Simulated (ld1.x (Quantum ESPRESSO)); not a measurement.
# Pseudopotential generation for Ca: TM semilocal, LDA (PZ), scalar-relativistic.

ld1.x (Quantum ESPRESSO) 7.5 was run on this input:

```
&input
   title='Ca', zed=20., rel=1, dft='PZ', iswitch=3,
   config='[Ar] 3d0 4s1 4p0',
   nld=3, rlderiv=3.35, eminld=-6.0, emaxld=5.0, deld=0.02
 /
 &inputp
   pseudotype=1, tm=.true., lloc=0,
   nlcc=.true., new_core_ps=.true., rcore=0.95,
   file_pseudopw='Ca.pp', file_wfcaegen='ae.wfc', file_wfcncgen='nc.wfc'
 /
3
3P  2  1   6.00   0.00  2.00  2.00  0.0
3D  3  2   0.00   0.00  3.10  3.10  0.0
3S  1  0   2.00   0.00  1.30  1.30  0.0
 &test
   configts(1)='3s2 3p6 3d0 4s1 4p0'
 /
```

Command:

```bash
ld1.x < Ca.in > Ca.out
```

The program printed (shortened: banner, matrices, multipoles, cross overlaps and the repeated all-electron block are left out):

```
Program LD1 v.7.5
     --------------------------- All-electron run ----------------------------

     Ca
     scalar relativistic calculation

     atomic number is 20.00
     dft =PZ   lsd =0 sic =0 latt =0  beta=0.20 tr2=1.0E-14
     Exchange-correlation= PZ
                           (   1   1   0   0   0   0   0)
     mesh =1169 r(mesh) =  99.90979 a.u. xmin = -7.00 dx = 0.01250
     1 Ry =  13.60569312 eV, c = 137.03599908

     n l     nl                  e(Ry)          e(Ha)          e(eV)
     1 0     1S 1( 2.00)      -289.9615      -144.9808     -3945.1275
     2 0     2S 1( 2.00)       -30.8838       -15.4419      -420.1959
     2 1     2P 1( 6.00)       -25.1118       -12.5559      -341.6637
     3 0     3S 1( 2.00)        -3.9538        -1.9769       -53.7947
     3 1     3P 1( 6.00)        -2.5662        -1.2831       -34.9146
     3 2     3D 1( 0.00)        -0.6311        -0.3156        -8.5870
     4 0     4S 1( 1.00)        -0.6743        -0.3372        -9.1746
     4 1     4P 1( 0.00)        -0.4458        -0.2229        -6.0656

     final scf error:  4.5E-15 reached in  26 iterations

     Etot =   -1356.902836 Ry,    -678.451418 Ha,  -18461.603590 eV

     Ekin =    1365.294223 Ry,     682.647112 Ha,   18575.774227 eV
     Encl =   -3216.532661 Ry,   -1608.266330 Ha,  -43763.156305 eV
     Eh   =     562.612387 Ry,     281.306193 Ha,    7654.731482 eV
     Exc  =     -68.276786 Ry,     -34.138393 Ha,    -928.952994 eV

     normalization and overlap integrals

     s(1S/1S) =  1.000000  <r> =   0.0770  <r2> =    0.0080  r(max) =   0.0506
     s(2S/2S) =  1.000000  <r> =   0.3655  <r2> =    0.1583  r(max) =   0.3025
     s(2P/2P) =  1.000000  <r> =   0.3283  <r2> =    0.1335  r(max) =   0.2477
     s(3S/3S) =  1.000000  <r> =   1.1567  <r2> =    1.5461  r(max) =   0.9918
     s(3P/3P) =  1.000000  <r> =   1.2688  <r2> =    1.9007  r(max) =   1.0427
     s(3D/3D) =  1.000000  <r> =   1.9640  <r2> =    5.0524  r(max) =   1.2421
     s(4S/4S) =  1.000000  <r> =   3.5605  <r2> =   14.3751  r(max) =   3.0934
     s(4P/4P) =  1.000000  <r> =   4.3439  <r2> =   21.4395  r(max) =   3.7783

     ------------------------ End of All-electron run ------------------------

     --------------------- Generating NC pseudopotential ---------------------

      Generating local pot.: lloc=0, matching radius rcloc =   1.3000

      Computing core charge for nlcc:

       r > 0.96 : true rho core
      Core charge pseudized with two Bessel functions
      Integrated core pseudo-charge :   2.16

      Wfc   3P  rcut= 2.022  Using Troullier-Martins method

      Wfc   3D  rcut= 3.093  Using Troullier-Martins method

     ------------------- End of pseudopotential generation -------------------

     Computing logarithmic derivative in   3.35529
     Computing logarithmic derivative in   3.35529
     Computing the partial wave expansion
       no projector for channel:   0
     R is outside the sphere for l=    1 j= 0.00
     R is outside the sphere for l=    2 j= 0.00

     ---------------------- Testing the pseudopotential ----------------------

     Ca
     scalar relativistic calculation

     atomic number is 20.00   valence charge is 10.00
     dft =PZ   lsd =0 sic =0 latt =0  beta=0.20 tr2=1.0E-14
     mesh =1169 r(mesh) =  99.90979 xmin = -7.00 dx = 0.01250

     n l     nl             e AE (Ry)        e PS (Ry)    De AE-PS (Ry)
     1 0     3S   1( 2.00)       -3.95384       -3.95387        0.00003
     2 1     3P   1( 6.00)       -2.56618       -2.56618        0.00000
     3 2     3D   1( 0.00)       -0.63113       -0.63113        0.00000
     2 0     4S   1( 1.00)       -0.67432       -0.67998        0.00566  !
     3 1     4P   1( 0.00)       -0.44581       -0.44640        0.00059

     eps = 2.2E-16  iter = 15

     Etot =   -1356.902836 Ry,    -678.451418 Ha,  -18461.603590 eV
     Etotps =   -75.190202 Ry,     -37.595101 Ha,   -1023.014808 eV

     Ekin =      25.312124 Ry,      12.656062 Ha,     344.388987 eV
     Encl =    -135.202825 Ry,     -67.601413 Ha,   -1839.528152 eV
     Ehrt =      51.831632 Ry,      25.915816 Ha,     705.205282 eV
     Ecxc =     -12.176089 Ry,      -6.088044 Ha,    -165.664129 eV
     (Ecc =      -1.885946 Ry,      -0.942973 Ha,     -25.659607 eV)
     Epseu=      -4.955043 Ry,      -2.477522 Ha,     -67.416796 eV

     ---------------------- End of pseudopotential test ----------------------
```

ld1.x takes every shell without a wave as core, so the model core holds the 4s electrons as well and exchange and correlation see them twice. This cancels in the reference configuration, but the file is broken for other ones, and its errors say nothing about a proper core correction.

Generation and configuration tests took about 1.5 s on one core of a shared server CPU.
